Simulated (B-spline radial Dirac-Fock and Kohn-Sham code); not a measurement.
**Ionisation energies of californium ions, computed and tabulated**

Method: Dirac-Fock energy differences between relaxed states, corrected for Breit and QED terms. Computed with a radial finite-basis atomic code. Each value is the difference of the configuration-average energies of two neighbouring ions in their tabulated ground configurations. The model has no electron correlation. NIST's values refer to the lowest levels; many for high charge states are themselves semi-empirical or theoretical. Where a p, d or f shell is open in either ion the computed value averages over both j values and all terms, while the table refers to the lowest levels; that difference holds spin-orbit splitting (largest in heavy or highly charged ions), term energies where several electrons share open shells, and correlation, and it can reach 10 % or more.

```csv
ion,configuration,computed (eV),NIST (eV),kind,NIST − computed (eV)
Cf¹⁴⁺,[Xe] 4f14 5d10 5f3 6s2 6p1,240.0,265 ± 14,theoretical,+24.98
Cf¹⁵⁺,[Xe] 4f14 5d10 5f3 6s2,270.5,286 ± 15,theoretical,+15.48
Cf¹⁶⁺,[Xe] 4f14 5d10 5f2 6s2,295.9,310 ± 15,theoretical,+14.07
Cf¹⁷⁺,[Xe] 4f14 5d10 5f1 6s2,322.0,334 ± 16,theoretical,+12.03
Cf¹⁸⁺,[Xe] 4f14 5d10 6s2,368.4,368 ± 3,theoretical,-0.38
Cf¹⁹⁺,[Xe] 4f14 5d10 6s1,390.4,390 ± 4,theoretical,-0.35
Cf²⁰⁺,[Xe] 4f14 5d10,542.0,536 ± 4,theoretical,-5.96
Cf²¹⁺,[Xe] 4f14 5d9,573.1,566 ± 4,theoretical,-7.06
Cf²²⁺,[Xe] 4f14 5d8,604.6,597 ± 4,theoretical,-7.58
Cf²³⁺,[Xe] 4f14 5d7,636.5,630 ± 4,theoretical,-6.52
Cf²⁴⁺,[Xe] 4f14 5d6,668.9,662 ± 4,theoretical,-6.87
Cf²⁵⁺,[Xe] 4f14 5d5,701.6,695 ± 4,theoretical,-6.62
Cf²⁶⁺,[Xe] 4f14 5d4,734.8,744 ± 4,theoretical,+9.23
Cf²⁷⁺,[Xe] 4f14 5d3,768.3,778 ± 4,theoretical,+9.68
Cf²⁸⁺,[Xe] 4f14 5d2,802.3,814 ± 4,theoretical,+11.73
Cf²⁹⁺,[Xe] 4f14 5d1,836.6,847 ± 4,theoretical,+10.40
Cf³⁰⁺,[Xe] 4f14,1037.9,1010 ± 50,theoretical,-27.93
Cf³¹⁺,[Kr] 4d10 4f14 5s2 5p5,1075.2,1050 ± 50,theoretical,-25.23
Cf³²⁺,[Kr] 4d10 4f14 5s2 5p4,1112.9,1090 ± 50,theoretical,-22.85
Cf³³⁺,[Kr] 4d10 4f14 5s2 5p3,1150.8,1120 ± 60,theoretical,-30.80
```

Q: Where in this range is the largest relative jump, and why?

A: From Cf¹⁹⁺ (390.4 eV) to Cf²⁰⁺ (542.0 eV), a factor of 1.39. The configuration goes from [Xe] 4f14 5d10 6s1 to [Xe] 4f14 5d10, so the next electron comes out of a deeper subshell.
